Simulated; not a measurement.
Computed with an electronic-structure code on PBE0-D4/def2-TZVP structures; ΔE is electronic, products minus reactants. CBS: MP2 limit from def2 TZ/QZ plus the TZ coupled-cluster correction, frozen cores. This one scheme is used for every species. Functionals use def2-TZVPP. B3LYP here is the variant with VWN-RPA as its local correlation; programs differ in this. For Ge outer-core shells are correlated without core-valence functions, which leaves a few kJ/mol of doubt a bond. Scalar relativity is left out up to krypton. One conformer a species, not always the lowest.

`C[SiH2][GeH2][SH]` + H₂ → `[SiH3][GeH2][SH]` + CH₄  (hydrogenolysis of the Si–C bond)

```json
{"level": "PBE-D4", "ΔE (kJ/mol)": "-21.0", "difference from CCSD(T)/CBS": "2.5"}
{"level": "r2SCAN-D4", "ΔE (kJ/mol)": "-22.4", "difference from CCSD(T)/CBS": "1.1"}
{"level": "PBE0-D4", "ΔE (kJ/mol)": "-24.1", "difference from CCSD(T)/CBS": "-0.6"}
{"level": "B3LYP-D4", "ΔE (kJ/mol)": "-26.6", "difference from CCSD(T)/CBS": "-3.1"}
{"level": "ωB97X-V", "ΔE (kJ/mol)": "-26.8", "difference from CCSD(T)/CBS": "-3.3"}
{"level": "ωB97M-V", "ΔE (kJ/mol)": "-24.0", "difference from CCSD(T)/CBS": "-0.5"}
{"level": "B2PLYP", "ΔE (kJ/mol)": "-31.1", "difference from CCSD(T)/CBS": "-7.6"}
{"level": "PBE", "ΔE (kJ/mol)": "-27.3", "difference from CCSD(T)/CBS": "-3.8"}
{"level": "r2SCAN", "ΔE (kJ/mol)": "-24.3", "difference from CCSD(T)/CBS": "-0.8"}
{"level": "PBE0", "ΔE (kJ/mol)": "-29.8", "difference from CCSD(T)/CBS": "-6.3"}
{"level": "B3LYP", "ΔE (kJ/mol)": "-36.5", "difference from CCSD(T)/CBS": "-13.0"}
{"level": "HF/def2-TZVPP", "ΔE (kJ/mol)": "-49.4", "difference from CCSD(T)/CBS": "-25.9"}
{"level": "MP2/def2-TZVPP", "ΔE (kJ/mol)": "-20.3", "difference from CCSD(T)/CBS": "3.2"}
{"level": "SCS-MP2/def2-TZVPP", "ΔE (kJ/mol)": "-26.9", "difference from CCSD(T)/CBS": "-3.4"}
{"level": "CCSD/def2-TZVPP", "ΔE (kJ/mol)": "-30.8", "difference from CCSD(T)/CBS": "-7.3"}
{"level": "CCSD(T)/def2-TZVPP", "ΔE (kJ/mol)": "-26.4", "difference from CCSD(T)/CBS": "-2.9"}
{"level": "HF/def2-QZVPP", "ΔE (kJ/mol)": "-49.5", "difference from CCSD(T)/CBS": "-26.0"}
{"level": "MP2/def2-QZVPP", "ΔE (kJ/mol)": "-18.7", "difference from CCSD(T)/CBS": "4.8"}
{"level": "SCS-MP2/def2-QZVPP", "ΔE (kJ/mol)": "-25.4", "difference from CCSD(T)/CBS": "-1.9"}
{"level": "HF/CBS(def2)", "ΔE (kJ/mol)": "-49.5", "difference from CCSD(T)/CBS": "-26.0"}
{"level": "MP2/CBS(def2)", "ΔE (kJ/mol)": "-17.4", "difference from CCSD(T)/CBS": "6.1"}
{"level": "CCSD/CBS(def2)", "ΔE (kJ/mol)": "-27.9", "difference from CCSD(T)/CBS": "-4.4"}
{"level": "CCSD(T)/CBS", "ΔE (kJ/mol)": "-23.5", "difference from CCSD(T)/CBS": "0"}
```

Largest T1 diagnostic among the species: 0.012.

The D4 term adds +10.0 kJ/mol with B3LYP and +5.7 kJ/mol with PBE0; it sums over pairs of atoms, weighted by their polarisabilities, and B3LYP, whose exchange is more repulsive, gets the larger term. In def2-TZVPP, CCSD(T) changes the Hartree–Fock value by +23.0 kJ/mol (the triples alone add +4.4 kJ/mol) and MP2 changes it by +29.0 kJ/mol.

CCSD(T)/CBS has its own doubt, a few kJ/mol and more with outer-core shells, so smaller differences from it don't rank the levels.

Wall times of runs on species here (2 to 12 atoms): B97M-V/def2-TZVPP single point (3 runs), 0.15 to 12 s each on 2 threads; PBE-D4/def2-TZVPP single point (4 runs), 0.1 to 3.6 s each on 2 to 4 threads; CCSD(T)/def2-QZVPP single point (2 runs), 0.15 to 4.8 s each on 2 threads; wB97X-V/def2-TZVPP single point (4 runs), 0.15 to 13 s each on 2 to 4 threads; PBE0-D4/def2-TZVP relaxation (4 runs), 0.15 to 46 s each on 2 to 4 threads; CCSD(T)/def2-TZVPP single point (4 runs), 0.1 s to 5.3 min each on 2 to 4 threads. They ran on Arm Neoverse V1 or Intel Xeon Platinum 8259CL (where recorded). Some hosts were shared, and the program was a development build.
